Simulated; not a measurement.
All-electron atom: Os4+ in [Kr] 4d10 4f14 5s1 5p6 5d4 5f1 (not the ground configuration). Calculated with a radial shooting solver on a logarithmic mesh with Libxc functionals: scalar-relativistic Kohn-Sham, r2SCAN, spin-polarised, spherical densities, finite nucleus; open shells are filled with parallel spins first (spin-orbit coupling, left out, can overturn this in heavy ions); meta-GGA in the generalised Kohn-Sham scheme; Fermi nuclear charge, rms radius 5.4126 fm.

Normalised radial functions P(r) = r R(r), r in bohr:

r	5f up
0.001409	0.0000
0.001641	0.0000
0.00191	0.0000
0.002241	0.0000
0.002609	0.0000
0.003038	0.0000
0.003536	0.0000
0.004117	0.0000
0.004793	0.0000
0.00558	0.0000
0.006496	0.0000
0.007562	0.0000
0.008803	0.0000
0.01025	0.0000
0.01193	0.0000
0.01389	0.0001
0.01617	0.0001
0.01882	0.0002
0.02191	0.0003
0.02572	0.0005
0.02994	0.0009
0.03485	0.0015
0.04057	0.0025
0.04723	0.0041
0.05499	0.0066
0.06402	0.0104
0.07452	0.0161
0.08676	0.0244
0.101	0.0359
0.1176	0.0515
0.1369	0.0715
0.1594	0.0958
0.1855	0.1236
0.216	0.1527
0.2514	0.1800
0.295	0.2023
0.3435	0.2125
0.3999	0.2076
0.4655	0.1847
0.5419	0.1429
0.6309	0.0833
0.7345	0.0078
0.855	-0.0803
0.9954	-0.1768
1.159	-0.2773
1.349	-0.3761
1.57	-0.4659
1.828	-0.5396
2.128	-0.5917
2.478	-0.6141
2.885	-0.5980
3.385	-0.5353
3.941	-0.4384
4.588	-0.3212
5.341	-0.2058
6.218	-0.1126
7.238	-0.0514
8.426	-0.0190
9.81	-0.0055

5f up: eigenvalue -20.429 eV, 1 radial node at r = 0.745 bohr, <r> = 2.93 bohr, 90 % of the charge inside 4.43 bohr.

Cost: the calculation behind this needed 0.35 s of wall time on one thread (processor not recorded).
